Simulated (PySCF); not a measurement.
NQR parameters of `[H][Bi]([CH3])[CH3]`, C2H7Bi

Bonds: Bi1-C2 2.276 Å, Bi1-C6 2.276 Å. Bi1 carries H10; C2 carries H3, H4, H5; C6 carries H7, H8, H9.

Method: field gradients with picture change at PBE0/pcSseg-1 (x2c-TZVPall-2c with s functions decontracted on Bi), spin–orbit X2C-1e with SNSO screening, gas phase, finite nuclei, PBE0-D3(BJ)/def2-SVP geometry; PySCF integrals, density fitting.

Quadrupole moments (barn): 209Bi -0.516.

(1) Give Vzz, the asymmetry η and eQq/h.

(2) What do the heavy atoms' gradients become without picture change?

Results:

(1) 
```json
{"nucleus": "209Bi", "atoms": "Bi1", "Vzz (au)": "-7.211", "η": "0.01", "eQq/h (MHz)": "874.3"}
```

(2) 
```csv
atoms,with picture change,without
Bi1,-7.211,-8.248
```

Vzz in au. Without picture change the untransformed operator acts on decoupled orbitals, whose amplitude near the nucleus is too large.

Timing: the PySCF run behind this (10 atoms in its input) took 3.3 min of wall time on one thread of Arm Neoverse V2, with a peak memory of 1.2 GiB. The host was shared, so the time is rough.
